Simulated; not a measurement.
`B[Si](F)(F)[SiH3]` + `CN[SiH3]` → `BN(C)[SiH3]` + `F[SiH](F)[SiH3]` at 400 K and 1 bar (cleavage of the B–Si bond).

Calculated with an electronic-structure code (gas phase, PBE0-D4/def2-TZVP geometries, no zero-point term in ΔE). CCSD(T)/CBS adds triple-zeta CCSD(T) − MP2 to the extrapolated MP2 energy (def2 sets, frozen cores).

| species | CCSD(T)/CBS energy (Eh) | H − E (kJ/mol) | S (J/(mol·K)) |
| --- | --- | --- | --- |
| `B[Si](F)(F)[SiH3]` | -805.62947 | 172.7 | 418.1 |
| `CN[SiH3]` | -386.04948 | 233.7 | 327.3 |
| `BN(C)[SiH3]` | -411.47782 | 271.1 | 354.8 |
| `F[SiH](F)[SiH3]` | -780.26920 | 133.4 | 362.8 |

H − E and S are ideal-gas, rigid-rotor, harmonic terms from PBE0-D4/def2-TZVP, for one conformer and one mirror image of each species. 1 Eh = 2625.50 kJ/mol, R = 8.31446 J/(mol·K).

**Question.** By hand: ΔE, ΔH, ΔS and ΔG.

**Answer.** ΔE = (-411.47782) + (-780.26920) − (-805.62947) − (-386.04948) = -0.06807 Eh = -178.7 kJ/mol. Δ(H − E) = 271.1 + 133.4 − 172.7 − 233.7 = -1.9, so ΔH = -180.6 kJ/mol. ΔS = 354.8 + 362.8 − 418.1 − 327.3 = -27.8 J/(mol·K). ΔG = -180.6 − 400 × (-27.8)/1000 = -169.5 kJ/mol.

**Question.** By hand: the equilibrium constant, and the temperature at which ΔG would vanish if ΔH and ΔS stayed fixed.

**Answer.** log₁₀ K = −ΔG/(RT ln 10) = 22.1. ΔG = 0 at ΔH/ΔS = 6496 K, far beyond where these terms or the molecules hold.

ΔH outweighs TΔS. A doubt of 5 kJ/mol in ΔE shifts log₁₀ K by 0.7 here. Other conformers and mirror images would add mixing entropy, several J/(mol·K) or more a flexible species. These are equilibria of isolated gas molecules and say nothing of rates. Largest T1 diagnostic: 0.013 (customary marks: 0.02 for closed shells, 0.045 for open ones).

Wall-clock times of runs on species here (8 to 12 atoms): PBE0-D4/def2-TZVP relaxation (4 runs), 18 to 52 s each; PBE0-D4/def2-TZVP vibrational analysis (4 runs), 1.9 to 3.8 min each. They ran on 2 to 4 threads of Arm Neoverse V2 (where recorded). Some hosts were shared, so the times are rough. The program was a development build.
